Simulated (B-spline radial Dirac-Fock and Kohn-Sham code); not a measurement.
## Scattering functions of Ra²⁴⁺

System: Ra²⁴⁺, 1s2 2s2 2p6 3s2 3p6 3d10 4s2 4p6 4d10 4f14 5s2 5p2.

Calculated with a radial atomic solver, using configuration-average Dirac-Fock orbitals. f₀ is the Fourier transform of the spherical electron density, S the Waller-Hartree incoherent function, and s = sin θ/λ. The electron scattering factor follows from the Mott-Bethe formula f_e = 0.023934 Å⁻¹·(Z − f₀)/s².

```
s (Å⁻¹)      f₀       S  f_e (Å)
      0  64.000   0.000        –
   0.05  63.856   0.128  231.148
    0.1  63.426   0.504   58.814
   0.15  62.723   1.109   26.888
    0.2  61.763   1.912   15.699
   0.25  60.570   2.878   10.504
    0.3  59.170   3.966    7.667
   0.35  57.595   5.138    5.940
    0.4  55.877   6.361    4.805
   0.45  54.049   7.606    4.013
    0.5  52.142   8.853    3.433
    0.6  48.208  11.298    2.645
    0.7  44.280  13.640    2.136
    0.8  40.505  15.868    1.776
    0.9  36.980  17.988    1.508
      1  33.755  20.004    1.298
    1.1  30.850  21.917    1.130
    1.2  28.262  23.729    0.993
    1.4  23.982  27.072    0.782
    1.6  20.748  30.104    0.629
    1.8  18.355  32.904    0.514
      2  16.590  35.511    0.427
    2.5  13.707  41.116    0.284
      3  11.576  45.300    0.203
    3.5   9.639  48.339    0.153
      4   7.985  50.647    0.120
      5   5.855  54.021    0.079
      6   4.842  56.363    0.055
```

f₀ starts at the number of electrons, 64, and has fallen to half at s ≈ 1.06 Å⁻¹. The sum of ⟨r²⟩ over the electrons is 7.850 bohr². For an ion f_e diverges as s goes to zero, because of the net charge.
